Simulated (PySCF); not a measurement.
One ligand changed at a time: Ni2+ H2O-NH3. Isolated molecules, 0 K electronic values unless said otherwise. One relaxed conformer stands for each flexible species; it need not be the lowest. Multiplicities are imposed.

The charge on the central atom (Mulliken) from two functionals at the same geometries (PBE-D3(BJ)/def2-SVP), both in PySCF: PBE-D3(BJ)/def2-TZVP and B3LYP-D3(BJ)/def2-TZVP. B3LYP has the VWN-RPA correlation part, as in Gaussian. In both singlets at least one H2O has left the nickel for the second shell, so they are not six-coordinate, and their charges differ from the triplets' by structure as well as by spin.

```
species                                                                                                                      PBE-D3(BJ)/def2-TZVP (e)  B3LYP-D3(BJ)/def2-TZVP (e)
---------------------------------------------------------------------------------------------------------------------------  ------------------------  --------------------------
2 of 6 H2O replaced by NH3, multiplicity 3 ([Ni(H2O)4(NH3)2]2+ (triplet))                                                                        0.55                        0.76
4 of 6 H2O replaced by NH3, multiplicity 1 ([Ni(H2O)2(NH3)4]2+ (singlet, near-degenerate in B3LYP only))                                         0.24                        0.42
4 of 6 H2O replaced by NH3, multiplicity 3                                                                                                       0.48                        0.71
5 of 6 H2O replaced by NH3, multiplicity 1 ([Ni(H2O)(NH3)5]2+ (singlet; the order of the spin states depends on the level))                      0.23                        0.41
5 of 6 H2O replaced by NH3, multiplicity 3 ([Ni(H2O)(NH3)5]2+ (triplet; the order of the spin states depends on the level))                      0.46                        0.69
```

Over these rows, drawn at random from the members with no instability flagged (it was tested for open shells, ions and some series alone), PBE minus B3LYP-D3(BJ): mean -0.21 e, from -0.23 e to -0.18 e.
